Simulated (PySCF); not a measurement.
Ionisation energy of Lr⁶⁷⁺ by level of theory

Lr⁶⁷⁺ [Kr] (1S) → Lr⁶⁸⁺ [Ar] 3d10 4s2 4p5 (2P), as a difference of total energies. All numbers are calculated (PySCF 2.14, scalar relativity by spin-free X2C-1e, in an even-tempered Gaussian basis (17 s from 12 bohr⁻², ratio 2.5; 14 p from 15 bohr⁻², ratio 2.5; 7 d from 27 bohr⁻², ratio 2.5; 4 f from 74 bohr⁻², ratio 2.7; 4 g from 110 bohr⁻², ratio 2.7)). Correlated levels: outer shells: [Ne] frozen; virtual orbitals above 40 to 60 times the deepest correlated orbital energy dropped. The calculations carry no spin-orbit coupling.

| method | ionisation energy (eV) |
| --- | --- |
| UHF | 5146.3 |
| LDA | 5147.9 |
| PBE | 5147.2 |
| PBE0 | 5147.5 |
| r2SCAN | 5148.4 |
| B3LYP | 5147.8 |
| BLYP | 5147.3 |
| MP2 (outer shells) | 5148.1 |
| SCS-MP2 (outer shells) | 5147.8 |

A first-order spin-orbit estimate (lowest level to lowest level, LS coupling) adds -161.9 eV.

Breit and QED terms and the two-electron picture change are absent.

For comparison: 4990 ± 40 eV (theoretical estimate listed by NIST; NIST Atomic Spectra Database, ionization energies).
